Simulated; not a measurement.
The gradient vanishes at this geometry of TiH4.

```xyz
5

Ti     0.0000     0.0000     0.0000
H      1.7513     0.0000     0.0000
H      0.0000     1.7513     0.0000
H     -1.7513     0.0000     0.0000
H      0.0000    -1.7513     0.0000
```
Charge 0, spin multiplicity 1.

**Question.** Minimum or saddle, according to frozen-core CCSD(T)/def2-TZVP, restricted as run?

**Answer.** Saddle of order 4, 1799i, 1280i, 1107i, 1107i cm⁻¹. Vibrational wavenumbers (cm⁻¹): 1799i, 1280i, 1107i, 1107i, 701, 1576 (the lowest ones). The lowest imaginary mode moves mainly H2, H3, H4, H5. Stepping along it and relaxing lowers the energy by 59.4 kcal/mol: the bonds are kept, in a shape that is tetrahedral (that point against this one: H–Ti 1.70 against 1.75 Å; sorted bond angles differing by up to 70°), and the point group is then Td (minimum). Frozen core orbitals: 5, fewer than the noble-gas cores hold.
